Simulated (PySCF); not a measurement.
# Converging At2 in the basis (CCSD(T))

PySCF, RHF reference; singlet, unpaired electrons none; De to At + At without counterpoise correction. Frozen cores follow the default of each basis and core potential.

```csv
basis,relativity,functions,Re (Å),ωe (cm⁻¹),De (eV),frozen orbitals
cc-pVDZ-PP,scalar-relativistic core potentials,46,2.928,144,1.33,8
def2-SVP,scalar-relativistic core potentials,52,2.934,145,1.36,8
def2-TZVPP,scalar-relativistic core potentials,100,2.858,156,1.70,8
```

Q: How does each smaller set differ from the one with most functions, def2-TZVPP?

A: cc-pVDZ-PP: +7.0 pm, -7.7 % in ωe, -0.37 eV in De; def2-SVP: +7.6 pm, -7.1 % in ωe, -0.34 eV in De. All at CCSD(T); the set with most functions is neither the basis-set limit nor always the best.

Correlated steps freeze 8 core orbitals. Correlated levels converge slowly with the basis: in double zeta they bind strong bonds too weakly, by up to about 1 eV, and carry superposition errors of some tenths. Spin–orbit coupling is left out, which matters for elements this heavy, above all for dissociation energies. Where the molecule has an RHF reference, its open-shell atoms are computed with UHF.
